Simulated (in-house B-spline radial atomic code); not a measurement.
Whole-atom quantities along the 79-electron series, configuration 1s2 2s2 2p6 3s2 3p6 3d10 4s2 4p6 4d10 4f14 5s2 5p6 5d10 5f5/2(1). Breit and QED terms are first order and not part of the total energy; the density at the nucleus is averaged over the nuclear charge. Computed with a B-spline radial code for spherical atoms: Dirac-Hartree-Fock, jj configuration that fills j = l - 1/2 first, finite nuclei.

For ions that NIST doesn't list, the configuration is carried over from the isoelectronic series.

```csv
ion,Z,E/Z² (Eh),Σ<r²> (bohr²),n(0)/Z³ (bohr⁻³),Lamb diamagnetic shielding (ppm),repulsion over attraction,Breit energy (eV),vacuum polarisation (eV)
Ds31+,110,-3.6892,8.9805,18.249,19351.8,0.1059,1949.72,-690.37
Rg32+,111,-3.7124,8.6822,19.41,19735.2,0.10446,2021.04,-738.18
Cn33+,112,-3.7358,8.3986,20.6,20129.1,0.10303,2094.78,-789.23
Fl35+,114,-3.7836,7.8712,23.273,20953.9,0.10015,2250.16,-903.4
Mc36+,115,-3.8082,7.6257,24.826,21387.4,0.0987,2332.14,-967.62
Lv37+,116,?,?,?,?,?,?,?
Ts38+,117,?,?,?,?,?,?,?
Og39+,118,-3.8845,6.953,30.11,22777,0.094318,2596.57,-1191.33
```

(1) Fill in the row of Lv37+.

(2) Fill in the row of Ts38+.

(3) With what power of Z does the column «Σ<r²> (bohr²)» change over this range?

Answers

(1) E/Z² (Eh): -3.8332; Σ<r²> (bohr²): 7.3913; n(0)/Z³ (bohr⁻³): 26.419; Lamb diamagnetic shielding (ppm): 21834.1; repulsion over attraction: 0.097248; Breit energy (eV): 2417.02; vacuum polarisation (eV): -1036.3.

(2) E/Z² (Eh): -3.8586; Σ<r²> (bohr²): 7.1672; n(0)/Z³ (bohr⁻³): 28.194; Lamb diamagnetic shielding (ppm): 22297.2; repulsion over attraction: 0.095787; Breit energy (eV): 2505.13; vacuum polarisation (eV): -1110.83.

(3) A fit of the logarithm of its size against log Z from Z = 110 to 118 has slope -3.65. Unscreened non-relativistic hydrogenic orbitals would give -2.

Timing: 8 timed runs behind this took 0.77 to 2.5 s of wall time each (median 1.2 s), on one thread (processor not recorded).
